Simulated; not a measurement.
F3Hf (SMILES [F][Hf]([F])[F]), doublet, geometry from GFN2-xTB (such geometries of metal compounds can be far from the true shape) (the multiplicity is a formal guess) (core potentials on Hf).

Input for the program:
Input:
```yaml
crystal:
  periodic: [false, false, false]
  atoms:
    - {symbol: Hf, position_ang: [0.01327631, 0.08252816, 0.03016674]}
    - {symbol: F, position_ang: [1.72739045, -0.45805359, -0.20520023]}
    - {symbol: F, position_ang: [-0.88642622, -0.63545890, 1.43046795]}
    - {symbol: F, position_ang: [-0.94717471, 0.43328718, -1.46660162]}
basis:
  gaussian:
    orbitals: def2-SVP
hamiltonian:
  xc: r2scan
magnetization: {spin_polarized: true, initial_magnetization: 1}
```

Question: Predict the <S^2> from R2SCAN/def2-SVP.

Answer: 0.752

Question: What number of basis functions does R2SCAN/def2-SVP give?

Answer: 74

Question: What is the computed total energy (R2SCAN/def2-SVP)?

Answer: -347.4080 Eh
